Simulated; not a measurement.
Gas-phase electronic energies from the program, PBE0-D4/def2-TZVP geometries. CCSD(T)/CBS adds triple-zeta CCSD(T) − MP2 to the extrapolated MP2 energy (def2 sets, frozen cores). DFT in def2-TZVPP. def2 core potentials past Kr. For Sb outer-core shells are correlated without core-valence functions, which leaves a few kJ/mol of doubt a bond. Each species was taken in one conformer, which may not be the lowest.

`[F][AlH][SbH2]` + `N[SiH](F)OCF` → `N[SiH](F)[O][SbH2]` + `F[CH2][AlH][F]`  (redistribution)

**Question.** Is it downhill or uphill in electronic energy at CCSD(T)/CBS, and by how much? (An estimate is asked.)

**Answer.** Computed: Uphill: ΔE = +27.8 kJ/mol.

**Question.** What do these levels give: ωB97X-V, B2PLYP, PBE0, HF/CBS(def2), MP2/CBS(def2), CCSD/CBS(def2)? (An estimate is asked.)

**Answer.** The calculation gave: ωB97X-V 29.8, B2PLYP 28.0, PBE0 44.0, HF/CBS(def2) 35.3, MP2/CBS(def2) 27.5, CCSD/CBS(def2) 28.7 kJ/mol.

Largest T1 diagnostic among the species: 0.014.

From PBE to PBE0 (25 % exact exchange), in def2-TZVPP and without D4, ΔE moves by +7.6 kJ/mol. The D4 term adds −4.3 kJ/mol with B3LYP and −2.2 kJ/mol with PBE0; it sums over pairs of atoms, weighted by their polarisabilities, and B3LYP, whose exchange is more repulsive, gets the larger term.

B3LYP here is the variant with VWN-RPA as its local correlation; programs differ in this.

Wall times of runs on species here (6 to 11 atoms): PBE0-D4/def2-TZVPP single point (4 runs), 2.5 to 3.9 s each; wB97X-V/def2-TZVPP single point (4 runs), 8 to 10 s each; PBE0-D4/def2-TZVP vibrational analysis (3 runs), 79 s to 3.2 min each; CCSD(T)/def2-TZVPP single point (4 runs), 43 s to 5.7 min each. They ran on 2 to 4 threads of various Arm Neoverse and Intel Xeon processors. The hosts were shared with other jobs. The program was a development build.
